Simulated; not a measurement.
The curium ion Cm+, configuration [Rn] 5f7 7s2.

Calculated with a radial shooting solver on a logarithmic mesh with Libxc functionals: scalar-relativistic Kohn-Sham, LDA (Slater exchange, Perdew-Wang correlation), spin-polarised, spherical densities, point nucleus; open shells are filled with parallel spins first (spin-orbit coupling, left out, can overturn this in heavy ions).

Energy parts (eV):
part                       energy
total                  -849278.78
kinetic                1019997.37
electron-nucleus      -2168894.90
Hartree                 313086.61
exchange-correlation    -13467.86

Orbitals (lengths in bohr, moments of r in powers of bohr; <r^-3> diverges for s and p1/2; r(max) is where P^2 peaks; r(90%) holds 90 % of the orbital's charge):
| orbital | occ. | eigenvalue (eV) | <r^-3> | r(max) | r(90%) |
|---|---|---|---|---|---|
| 1s up | 1 | -128898.5 | - | 0.007493 | 0.0238 |
| 1s down | 1 | -128898.5 | - | 0.007493 | 0.0238 |
| 2s up | 1 | -24510.69 | - | 0.04514 | 0.0840 |
| 2s down | 1 | -24510.64 | - | 0.04514 | 0.0840 |
| 2p up | 3 | -20027.44 | 57070 | 0.03910 | 0.0830 |
| 2p down | 3 | -20027.39 | 57070 | 0.03910 | 0.0830 |
| 3s up | 1 | -6281.182 | - | 0.1282 | 0.204 |
| 3s down | 1 | -6280.374 | - | 0.1282 | 0.204 |
| 3p up | 3 | -5050.651 | 14080 | 0.1321 | 0.215 |
| 3p down | 3 | -5049.811 | 14080 | 0.1321 | 0.215 |
| 3d up | 5 | -4057.631 | 1501 | 0.1082 | 0.203 |
| 3d down | 5 | -4056.949 | 1501 | 0.1082 | 0.203 |
| 4s up | 1 | -1647.715 | - | 0.2847 | 0.427 |
| 4s down | 1 | -1647.114 | - | 0.2847 | 0.427 |
| 4p up | 3 | -1246.781 | 3788 | 0.3067 | 0.467 |
| 4p down | 3 | -1246.224 | 3788 | 0.3067 | 0.467 |
| 4d up | 5 | -869.5359 | 371.3 | 0.3093 | 0.495 |
| 4d down | 5 | -868.9232 | 371.3 | 0.3093 | 0.495 |
| 4f up | 7 | -478.2889 | 84.53 | 0.2660 | 0.505 |
| 4f down | 7 | -477.4335 | 84.55 | 0.2661 | 0.505 |
| 5s up | 1 | -383.0094 | - | 0.5847 | 0.864 |
| 5s down | 1 | -380.3559 | - | 0.5839 | 0.862 |
| 5p up | 3 | -256.3024 | 944.3 | 0.6527 | 0.985 |
| 5p down | 3 | -252.9830 | 952.7 | 0.6513 | 0.982 |
| 5d up | 5 | -130.2126 | 76.69 | 0.7325 | 1.17 |
| 5d down | 5 | -126.3349 | 77.48 | 0.7301 | 1.17 |
| 5f up | 7 | -16.1634 | 8.678 | 0.9196 | 1.92 |
| 5f down | 0 | -12.4096 | 8.358 | 0.9191 | 2.04 |
| 6s up | 1 | -65.5617 | - | 1.228 | 1.90 |
| 6s down | 1 | -61.9579 | - | 1.232 | 1.92 |
| 6p up | 3 | -34.9269 | 154.6 | 1.475 | 2.39 |
| 6p down | 3 | -32.2745 | 145.1 | 1.491 | 2.45 |
| 7s up | 1 | -10.9752 | - | 3.019 | 4.90 |
| 7s down | 1 | -10.4950 | - | 3.102 | 5.04 |

The highest occupied level is 7s down at -10.495 eV. The configuration is held as typed, so some empty levels lie below it. Summed over all electrons, <r^2> = 77.92 bohr^2, which gives a Langevin (diamagnetic) susceptibility term of -61.7 x 10^-6 cm^3/mol.

Cost: the calculation behind this took 0.42 s of wall time on one thread (processor not recorded).
